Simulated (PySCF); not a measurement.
trans-PdCl2(CNMe)2 (C[N+]#[C-]->[Pd]([Cl])([Cl])<-[C-]#[N+]C, C$_{4}$H$_{6}$Cl$_{2}$N$_{2}$Pd): shieldings with and without spin–orbit coupling

Bonds: Pd1-Cl2 2.316 Å, Pd1-C3 1.953 Å, Pd1-Cl9 2.318 Å, Pd1-C10 1.954 Å, C3-N4 1.161 Å, N4-C5 1.405 Å, C10-N11 1.161 Å, N11-C12 1.405 Å. C5 carries H6, H7, H8; C12 carries H13, H14, H15.

Level of theory for the GIAO shieldings: PBE0/pcSseg-1 (x2c-TZVPall-2c with s functions decontracted on Pd), isolated molecule, finite nuclei, PBE0-D3(BJ)/def2-SVP geometry (PySCF 2.14 with density-fitted X2C routines).

Equivalent atoms are averaged.

Isotropic shieldings, spin-free X2C:
```json
{"atoms": "Pd1", "σ (ppm)": "-250"}
{"atoms": "N4/N11", "σ (ppm)": "83.1"}
{"atoms": "C3/C10", "σ (ppm)": "24.0"}
{"atoms": "C5/C12", "σ (ppm)": "156.9"}
{"atoms": "H6/H7/H8/H13/H14/H15", "σ (ppm)": "27.96"}
```

(1) What does spin–orbit coupling add to each value?

(2) How much does spin–orbit coupling lower the total energy, and what happens to the HOMO–LUMO gap?

Answers

(1) 
```csv
atoms,place against the nearest atom past Zn,spin change,"σ, full (ppm)"
Pd1,itself,+720,471
N4/N11,2 bonds away,+2.3,85.5
C3/C10,bonded,+15.7,39.7
C5/C12,3 bonds away,+0.6,157.5
H6/H7/H8/H13/H14/H15,4 bonds away,-0.02,27.94
```

Spin change: spin–orbit X2C less spin-free X2C; at a heavy nucleus it also holds the spin-dependent field terms, which shield all compounds of the element alike (a few ppm at F already). Among H and C the largest spin change is at C3/C10 (bonded): shielded by 15.7 ppm, so its chemical shift falls against a spin-free estimate.

(2) With screened-nuclear spin–orbit coupling the energy falls by 13.0 eV, nearly all of it in the cores of the heavy atoms; the gap goes from 4.86 to 4.84 eV.

Cost: of two timed runs behind this (inputs of 15 atoms), the shorter took 78 s of wall time and the longer 4.4 min, on one thread of AMD EPYC 9R45. The hosts were shared with other jobs, which can slow a run.
